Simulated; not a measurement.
The numbers below are computed, except where a source is named.
All-electron atom: the dubnium ion Db+ in [Rn] 5f14 6d2 7s2.

Code: a radial shooting solver on a logarithmic mesh with Libxc functionals. Model: Dirac Kohn-Sham, PBE, spin-unpolarised, spherical densities, point nucleus; open shells fill j = l - 1/2 first.

Energy parts (eV):
total: -1082817.45
kinetic: 1466893.44
electron-nucleus: -2926134.11
Hartree: 393247.27
exchange-correlation: -16824.05

Orbitals (lengths in bohr, moments of r in powers of bohr; <r^-3> diverges for s and p1/2; r(90%) holds 90 % of the orbital's charge):
| orbital | occ. | eigenvalue (eV) | <r^-3> | r(90%) | <r> | <r^4> |
|---|---|---|---|---|---|---|
| 1s1/2 | 2 | -161822.9 | - | 0.0208 | 0.01100 | 9.201e-08 |
| 2s1/2 | 2 | -31889.30 | - | 0.0727 | 0.04529 | 0.00001157 |
| 2p1/2 | 2 | -30840.82 | - | 0.0621 | 0.03589 | 6.329e-06 |
| 2p3/2 | 4 | -23247.30 | 57760 | 0.0784 | 0.04810 | 0.00001576 |
| 3s1/2 | 2 | -8380.848 | - | 0.177 | 0.1191 | 0.0004138 |
| 3p1/2 | 2 | -7911.767 | - | 0.169 | 0.1111 | 0.0003427 |
| 3p3/2 | 4 | -6102.208 | 15210 | 0.199 | 0.1328 | 0.0006628 |
| 3d3/2 | 4 | -5414.718 | 2742 | 0.177 | 0.1136 | 0.0004049 |
| 3d5/2 | 6 | -5082.930 | 1928 | 0.185 | 0.1197 | 0.0004824 |
| 4s1/2 | 2 | -2303.408 | - | 0.367 | 0.2564 | 0.007923 |
| 4p1/2 | 2 | -2085.693 | - | 0.367 | 0.2530 | 0.007826 |
| 4p3/2 | 4 | -1583.802 | 4314 | 0.424 | 0.2937 | 0.01391 |
| 4d3/2 | 4 | -1256.223 | 750.9 | 0.423 | 0.2862 | 0.01356 |
| 4d5/2 | 6 | -1170.354 | 510.8 | 0.438 | 0.2974 | 0.01569 |
| 4f5/2 | 6 | -738.9518 | 135.5 | 0.425 | 0.2782 | 0.01374 |
| 4f7/2 | 8 | -714.4315 | 124.3 | 0.433 | 0.2835 | 0.01471 |
| 5s1/2 | 2 | -558.1040 | - | 0.726 | 0.5151 | 0.1229 |
| 5p1/2 | 2 | -466.1547 | - | 0.750 | 0.5283 | 0.1394 |
| 5p3/2 | 4 | -330.5541 | 1157 | 0.869 | 0.6120 | 0.2510 |
| 5d3/2 | 4 | -200.0229 | 176.3 | 0.956 | 0.6600 | 0.3640 |
| 5d5/2 | 6 | -180.3470 | 117.2 | 0.996 | 0.6873 | 0.4293 |
| 5f5/2 | 6 | -33.0849 | 19.28 | 1.38 | 0.8883 | 1.699 |
| 5f7/2 | 8 | -29.7553 | 17.16 | 1.43 | 0.9148 | 1.957 |
| 6s1/2 | 2 | -91.9470 | - | 1.57 | 1.110 | 2.714 |
| 6p1/2 | 2 | -62.9777 | - | 1.75 | 1.219 | 4.126 |
| 6p3/2 | 4 | -40.1910 | 178.2 | 2.15 | 1.486 | 9.325 |
| 6d3/2 | 2 | -11.1525 | 12.48 | 3.43 | 2.219 | 59.94 |
| 6d5/2 | 0 | -9.8357 | 7.542 | 3.70 | 2.386 | 80.95 |
| 7s1/2 | 2 | -13.2355 | - | 4.21 | 2.913 | 135.8 |
| 7p1/2 | 0 | -8.1259 | - | 5.26 | 3.587 | 325.7 |
| 7p3/2 | 0 | -6.1153 | 16.31 | 6.34 | 4.348 | 687.0 |

The highest occupied level is 6d3/2 at -11.152 eV. Summed over all electrons, <r^2> = 71.67 bohr^2, which gives a Langevin (diamagnetic) susceptibility term of -56.8 x 10^-6 cm^3/mol. For comparison, the ionisation energy in NIST's Atomic Spectra Database is 14 eV (theoretical). In exact Kohn-Sham theory the highest level is minus the ionisation energy, but local and semilocal functionals leave it too shallow, through self-interaction and a potential that decays too fast; potentials with the right tail come closer. The density falls to 0.001 e/bohr^3 at r = 4.50 bohr.

Beside tabulated values, note that spin-unpolarised runs miss the spin-polarisation part of the exchange energy of open shells.

The run behind this took 0.4 s of wall time on one thread of Intel Xeon Platinum 8259CL. The host was shared, so the time is rough.
